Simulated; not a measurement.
Reactions of CH6SeSn, SMILES `[CH3][SnH2][SeH]`.

Computed with an electronic-structure code on PBE0-D4/def2-TZVP structures; ΔE is electronic, products minus reactants. CBS: MP2 limit from def2 TZ/QZ plus the TZ coupled-cluster correction, frozen cores. This one scheme is used for every species. Elements past krypton have def2 core potentials. For In, Sb, Se, Sn outer-core shells are correlated without core-valence functions, which leaves a few kJ/mol of doubt a bond. Scalar relativity is left out up to krypton. One conformer a species, not always the lowest.

(1) Order these by ΔE at CCSD(T)/CBS, lowest first. (An estimate is asked.)
A. `[CH3][SnH2][SeH]` + `[F][SbH][F]` → `[F][SbH][SeH]` + `[CH3][SnH2][F]`
B. `[CH3][SnH2][SeH]` + H₂ → `[CH3][SnH3]` + H₂Se
C. `[CH3][SnH2][SeH]` + `[F][InH2]` → `[F][InH][SeH]` + `[CH3][SnH3]`
D. `[CH3][SnH2][SeH]` + HCl → `[Cl][SnH2][SeH]` + CH₄
E. `[CH3][SnH2][SeH]` + `[OH][Al]([F])[F]` → `[CH3][SnH2][F]` + `[OH][Al]([F])[SeH]`
F. `[CH3][SnH2][SeH]` + `N[SiH2][SiH2]Cl` → `[CH3][SnH2][SiH2]Cl` + `N[SiH2][SeH]`
G. `[CH3][SnH2][SeH]` + `CC(C)S` → `CSC(C)C` + `[SeH][SnH3]`
H. `[CH3][SnH2][SeH]` + H₂Se → `[SeH][SnH2][SeH]` + CH₄

Largest T1 diagnostic: 0.016, for `[F][InH2]`.

Answers

(1) D (-1.14 eV), H (-1.03 eV), C (-0.29 eV), F (-0.17 eV), A (+0.02 eV), G (+0.45 eV), B (+0.72 eV), E (+0.87 eV).

Wall-clock times of runs on species here (2 to 15 atoms): PBE0-D4/def2-TZVP relaxation (21 runs), 0.15 to 92 s each; PBE0-D4/def2-TZVP vibrational analysis (20 runs), 0.15 s to 4.4 min each. They ran on 2 to 4 threads of various AMD EPYC and Arm Neoverse processors (where recorded). Some hosts were shared, and the program was a development build.
